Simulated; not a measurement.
The numbers below are computed, except where a source is named.
Species: Ta+. Configuration: [Xe] 4f14 5d3 5f1 (not the ground configuration).

Level of theory: scalar-relativistic Kohn-Sham, LDA (Slater exchange, Perdew-Zunger correlation), spin-polarised, spherical densities, finite nucleus; open shells are filled with parallel spins first (spin-orbit coupling, left out, can overturn this in heavy ions); Fermi nuclear charge, rms radius 5.3507 fm (a radial shooting solver on a logarithmic mesh with Libxc functionals).

Energy parts (hartree):
total: -15592.3874
kinetic: 17121.4891
electron-nucleus: -38480.9546
Hartree: 6072.6737
exchange-correlation: -305.5956

Orbitals (lengths in bohr, moments of r in powers of bohr; r(90%) holds 90 % of the orbital's charge):
orbital  occ.  eigenvalue (hartree)  r(90%)    <1/r>      <r^2>
1s down     1             -2473.277  0.0340    85.33  0.0004794
1s up       1             -2473.276  0.0340    85.33  0.0004794
2s up       1             -425.3684   0.122    19.94   0.007385
2s down     1             -425.3643   0.122    19.94   0.007385
2p up       3             -373.0746   0.115    18.15   0.006087
2p down     3             -373.0713   0.115    18.15   0.006087
3s up       1             -97.76086   0.301    7.380    0.04805
3s down     1             -97.75940   0.301    7.380    0.04805
3p up       3             -82.20014   0.307    6.832    0.04871
3p down     3             -82.19856   0.307    6.832    0.04871
3d up       5             -63.97851   0.288    6.462    0.04041
3d down     5             -63.97582   0.288    6.462    0.04041
4s up       1             -20.25314   0.659    3.135     0.2380
4s down     1             -20.24961   0.659    3.135     0.2380
4p up       3             -15.14395   0.710    2.852     0.2710
4p down     3             -15.14038   0.710    2.852     0.2710
4d up       5              -8.59516   0.786    2.532     0.3178
4d down     5              -8.59065   0.785    2.533     0.3175
5s up       1              -3.14043    1.59    1.211      1.366
5s down     1              -3.10150    1.58    1.218      1.352
5p up       3              -1.91068    1.90    1.012      1.903
5p down     3              -1.85902    1.88    1.021      1.876
4f up       7              -1.35532    1.08    2.000     0.5242
4f down     7              -1.34476    1.07    2.007     0.5149
6s up       0              -0.57799    4.16   0.4407      9.321
5d up       3              -0.57293    3.09   0.6483      4.661
6s down     0              -0.51358    4.28   0.4302      9.777
5d down     0              -0.50344    3.13   0.6502      4.732
6p up       0              -0.35942    5.41   0.3428      15.44
6p down     0              -0.30944    5.67   0.3266      16.84
6d up       0              -0.15779    9.44   0.1958      47.49
6d down     0              -0.13131    10.2   0.1815      54.89
5f up       1              -0.09582    11.7   0.1451      71.99
5f down     0              -0.07577    13.5   0.1249      95.27
6f up       0              -0.04381    21.1  0.09427      238.5
6f down     0              -0.03610    24.5  0.07904      325.2

The highest occupied level is 5f up at -2.608 eV. The configuration is held as typed, so some empty levels lie below it. The electron density at the nucleus is 1.389e+06 e/bohr^3 (large components only). Summed over all electrons, <r^2> = 113.4 bohr^2, which gives a Langevin (diamagnetic) susceptibility term of -89.8 x 10^-6 cm^3/mol. The spin density at the nucleus is -10.29 e/bohr^3 (1s -0.11, 2s -0.58, 3s 0.06, 4s 0.37, 5s -10.03). Spin moment in Bohr magnetons: 4.

Cost: the run behind this took 0.36 s (wall time) on one thread (processor not recorded).
